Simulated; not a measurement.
`CN=C=S` + `O[CH2][ZnH]` → `CO[CH2][ZnH]` + `N=C=S`  (substitution at a C–N bond)

Isolated molecules relaxed with PBE0-D4/def2-TZVP; ΔE leaves out vibrations. CBS: MP2 limit from def2 TZ/QZ plus the TZ coupled-cluster correction, frozen cores. This one scheme is used for every species. Functionals use def2-TZVPP. Scalar relativity is left out up to krypton. One conformer a species, not always the lowest.

`CN=C=S`:

Cartesian coordinates in Å:
```
C -0.495 0.794 0.307
N 0.457 -0.187 -0.039
C 0.840 -1.218 -0.464
S 1.436 -2.572 -1.013
H -1.483 0.526 -0.075
H -0.205 1.761 -0.110
H -0.551 0.895 1.394
```

`O[CH2][ZnH]`:

```xyz
7

O     0.447   -1.073    0.959
C     0.436    0.236    0.376
Zn   -1.049    0.493   -0.901
H     0.692   -1.704    0.280
H     1.419    0.486   -0.045
H     0.292    0.926    1.212
H    -2.238    0.637   -1.881
```

`CO[CH2][ZnH]`:

Cartesian coordinates in Å:
```
C 0.901 0.574 -1.237
O 0.701 -0.142 -0.050
C -0.645 -0.092 0.391
Zn -0.752 -1.136 2.051
H 1.954 0.488 -1.509
H 0.286 0.173 -2.055
H 0.650 1.638 -1.110
H -1.316 -0.496 -0.384
H -0.957 0.953 0.550
H -0.823 -1.959 3.354
```

`N=C=S`:

```xyz
4

N     0.619    0.439   -0.339
C    -0.317   -0.249   -0.051
S    -1.555   -1.177    0.176
H     1.253    0.987    0.214
```

```json
{"level": "LDA (SPW92)", "ΔE (kJ/mol)": "14.5"}
{"level": "PBE", "ΔE (kJ/mol)": "15.6"}
{"level": "r2SCAN", "ΔE (kJ/mol)": "10.5"}
{"level": "MP2/def2-QZVPP", "ΔE (kJ/mol)": "15.1"}
```

Q: What does CCSD(T)/CBS give? (Best estimate.)

A: the program gave: +11.3 kJ/mol. The listed levels differ from it by 3.2, 4.3, -0.8, 3.8 kJ/mol.

Largest T1 diagnostic among the species: 0.019.

Leaving LDA and LC-ωPBE aside and taking each functional with its dispersion term where it has one, the values, not all of them listed here, spread over 9.8 kJ/mol, from B97M-V to HSE06-D4. At CCSD(T), def2-SVP lies −6.0 kJ/mol from the extrapolated value and def2-TZVPP −3.5 kJ/mol.

CCSD(T)/CBS has its own doubt, a few kJ/mol, so smaller differences from it don't rank the levels.

Wall-clock times of runs on species here (4 to 10 atoms): CCSD(T)/def2-SVP single point (2 runs), 1.5 to 2.3 s each on 2 threads; LC-wPBE/def2-TZVPP single point (4 runs), 2 to 2.8 s each on 2 to 4 threads; CCSD(T)/def2-QZVPP single point (2 runs), 11 to 23 s each on one NVIDIA H100 GPU, with 2 threads; PBE0-D4/def2-TZVP vibrational analysis (4 runs), 20 to 98 s each on 2 to 4 threads. They ran on various AMD EPYC and Arm Neoverse processors. The hosts and some GPUs were shared with other jobs. The program was a development build.
